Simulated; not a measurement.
All-electron atom: Lv in [Rn] 5f14 6d10 7s2 7p4 (a chosen configuration; the ground configuration is not known).

All-electron calculation, Dirac Kohn-Sham, exchange-only LDA, spin-unpolarised, spherical densities, finite nucleus; open shells are shared between the two j in proportion to 2j + 1; Fermi nuclear charge, rms radius 6.12 fm. Program: a radial shooting solver on a logarithmic mesh with Libxc functionals.

Energy parts (eV):
part                   energy
total             -1420458.85
kinetic            2117654.73
electron-nucleus  -4017522.95
Hartree             498953.61
exchange            -19544.23

Orbitals (lengths in bohr, moments of r in powers of bohr):
orbital     occ.  eigenvalue (eV)      <r^2>       <r>
1s1/2          2        -210826.3  0.0001240  0.009161
2s1/2          2        -43616.75   0.001746   0.03751
2p1/2          2        -42701.11   0.001096   0.02865
2p3/2          4        -29398.21   0.002243   0.04281
3s1/2          2        -11790.18    0.01166    0.1001
3p1/2          2        -11300.93    0.01006   0.09196
3p3/2          4        -8064.354    0.01604    0.1172
3d3/2          4        -7255.674    0.01168   0.09965
3d5/2          6        -6729.342    0.01317    0.1063
4s1/2          2        -3432.804    0.05242    0.2149
4p1/2          2        -3183.797    0.05038    0.2097
4p3/2          4        -2250.399    0.07421    0.2554
4d3/2          4        -1853.951    0.06993    0.2463
4d5/2          6        -1709.568    0.07654    0.2581
4f5/2          6        -1190.431    0.06467    0.2369
4f7/2          8        -1147.436    0.06753    0.2424
5s1/2          2        -927.6540     0.1999    0.4223
5p1/2          2        -812.5967     0.2051    0.4268
5p3/2          4        -537.0977     0.2975    0.5148
5d3/2          4        -367.3312     0.3300    0.5397
5d5/2          6        -329.4413     0.3612    0.5649
6s1/2          2        -187.2487     0.7942    0.8447
6p1/2          2        -143.2070     0.8852    0.8902
5f5/2          6        -126.7090     0.4661    0.6350
5f7/2          8        -118.1702     0.4882    0.6499
6p3/2          4         -80.2879      1.373     1.108
6d3/2          4         -27.9685      2.112     1.362
6d5/2          6         -22.3758      2.425     1.457
7s1/2          2         -19.9942      4.388     1.977
7p1/2    1.33333          -9.5917      6.326     2.356
7p3/2    2.66667          -3.3180      13.66     3.430

The highest occupied level is 7p3/2 at -3.318 eV. The density falls to 0.001 e/bohr^3 at r = 4.99 bohr. Summed over all electrons, <r^2> = 100.1 bohr^2, which gives a Langevin (diamagnetic) susceptibility term of -79.3 x 10^-6 cm^3/mol.

Run time: the run behind this needed 0.23 s (wall time) on one thread (processor not recorded).
